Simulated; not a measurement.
Values are calculated unless marked as measured or tabulated.
Species: U56+. Configuration: [Kr] (the NIST ground configuration). Code: a radial shooting solver on a logarithmic mesh with Libxc functionals. Model: scalar-relativistic Kohn-Sham, PBE, spin-polarised, spherical densities, finite nucleus; Fermi nuclear charge, rms radius 5.8571 fm.

Unscreened Slater integrals over Kohn-Sham orbitals (cm^-1). They are taken over the spin-up orbitals.

| integral | value |
|---|---|
| F0(4p,4p) | 645890 |
| F2(4p,4p) | 334320 |
| F0(4p,4s) | 659340 |
| G1(4p,4s) | 440860 |
| F0(4p,3d) | 816210 |
| F2(4p,3d) | 240170 |
| G1(4p,3d) | 77425 |
| G3(4p,3d) | 78956 |
| F0(4p,3p) | 802720 |
| F2(4p,3p) | 255860 |
| G0(4p,3p) | 70151 |
| G2(4p,3p) | 83925 |
| F0(4s,4s) | 674420 |
| F0(4s,3d) | 841550 |
| G2(4s,3d) | 83134 |
| F0(4s,3p) | 827150 |
| G1(4s,3p) | 85869 |
| F0(3d,3d) | 1469400 |
| F2(3d,3d) | 753860 |
| F4(3d,3d) | 486270 |
| F0(3d,3p) | 1375900 |
| F2(3d,3p) | 661490 |
| G1(3d,3p) | 719520 |
| G3(3d,3p) | 477250 |
| F0(3p,3p) | 1322600 |
| F2(3p,3p) | 659270 |

Cost: the run behind this took 0.18 s (wall time) on one thread (processor not recorded).
